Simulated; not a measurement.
Kinetic energies: the exact non-interacting value of the Kohn-Sham orbitals and orbital-free approximations, in hartree. Species: Ca16+ [He] 2s2; Rg [Rn] 5f14 6d10 7s1; O4+ [He] 2s2; Rb+ [Kr]; Cr22+ [He]. Calculated with a radial shooting solver on a logarithmic mesh with Libxc functionals: non-relativistic Kohn-Sham, exchange-only LDA, spin-polarised, spherical densities, point nucleus. Every spin shell is full or empty, so the densities are truly spherical. Functionals are evaluated on that one density, not self-consistently.

functional        Ca16+       Rg      O4+      Rb+    Cr22+
exact           467.426  40057.0  67.5027  2932.84  559.015
Thomas-Fermi     415.52    38397   60.282   2762.2   512.16
von Weizsacker   407.03    12689   60.273   1345.6   559.01
TF + vW          822.55    51086   120.56   4107.8   1071.2
TF + vW/9        460.75    39807   66.979   2911.7   574.28
LC94             461.03    40073   67.004   2934.0   571.45
APBEK            461.18    40077   67.024   2936.2   570.59
revAPBEK         464.66    40124   67.545   2942.4   575.57
Perdew 92        460.84    39810   66.993   2912.0   574.40
Thakkar          461.78    39712   67.133   2918.4   572.56
Pearson          442.41    39759   64.242   2902.1   545.90
LKT              693.93    45692   101.61   3563.8   908.80
PG1              660.83    44435   96.734   3430.9   867.84
DePristo-Kress   455.56    39977   66.120   2930.6   575.31
Ernzerhof        469.69    39877   68.294   2921.5   596.25

Timing: 5 timed runs behind this took 0.03 to 0.24 s of wall time each (median 0.05 s), on one thread (processor not recorded).
